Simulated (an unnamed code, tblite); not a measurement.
Removing and adding an electron: Ru(C5H4Me)(CO)2(vinyl) (C10H10O2Ru). Total charge 0; singlet. Geometry: PBE-D4/def2-SVP. The unnamed code, gas phase; energy differences of separate SCF runs; the oxidised species was run as a doublet alone; the reduced species was run as a doublet alone.

```xyz
23

Ru    0.436   -0.268   -0.214
C    -1.603   -0.334    0.859
C    -2.737   -1.267    0.552
C    -0.575   -0.530    1.834
C     0.253    0.657    1.873
C    -0.276    1.589    0.930
C    -1.403    0.983    0.282
H    -3.043   -1.202   -0.510
H    -3.623   -1.010    1.171
H    -2.467   -2.318    0.770
H    -0.449   -1.423    2.458
H     1.118    0.821    2.526
H     0.140    2.578    0.707
H    -2.041    1.451   -0.477
C    -0.028   -1.218   -1.738
O    -0.361   -1.815   -2.682
C     1.965   -1.294    0.006
O     2.914   -1.947    0.189
C     1.470    1.046   -1.445
C     2.793    1.204   -1.639
H     0.788    1.735   -1.983
H     3.553    0.557   -1.172
H     3.177    2.005   -2.298
```

In the def2 sets Ru takes a core potential; there is no spin–orbit coupling. The xTB rows come from tblite.

| level | −HOMO (eV) | vertical IE (eV) | −LUMO (eV) | vertical EA (eV) | HOMO–LUMO gap (eV) | IE − EA (eV) | remarks |
| --- | --- | --- | --- | --- | --- | --- | --- |
| GFN2-xTB | 10.01 | 12.57 | 7.24 | 4.49 | 2.77 | 8.09 | – |
| PBE-D4/def2-SVP | 5.23 | 7.75 | 1.76 | -0.56 | 3.47 | 8.32 | HOMO above zero (-1 doublet) |

(1) Estimate the rows for GFN1-xTB, PBE0-D4/def2-SVP.

## Answers

(1) 
```csv
level,−HOMO (eV),vertical IE (eV),−LUMO (eV),vertical EA (eV),HOMO–LUMO gap (eV),IE − EA (eV),remarks
GFN1-xTB,11.35,13.74,8.24,5.65,3.11,8.09,–
PBE0-D4/def2-SVP,6.35,7.94,0.82,-0.65,5.53,8.59,HOMO above zero (-1 doublet)
```

   A HOMO above zero means that the electron is unbound at that level or that self-interaction error raises the level; the energy of removing that electron tells which. Raw xTB energy differences between charge states are shifted by several eV; the methods need an empirical correction for them. Sets without diffuse functions give affinities that are too small. A negative affinity means that the extra electron isn't bound; its size then hangs on the basis.

Wall time of the runs with 23 atoms in the input: PBE-D4/def2-SVP single point in the unnamed code (3 runs), 7 to 16 s each on 4 threads; PBE0-D4/def2-SVP single point in the unnamed code (3 runs), 12 to 43 s each on 4 threads. They ran on Arm Neoverse V2. Each time covers all that its run computed. The hosts were shared with other jobs. The unnamed code was a development build.
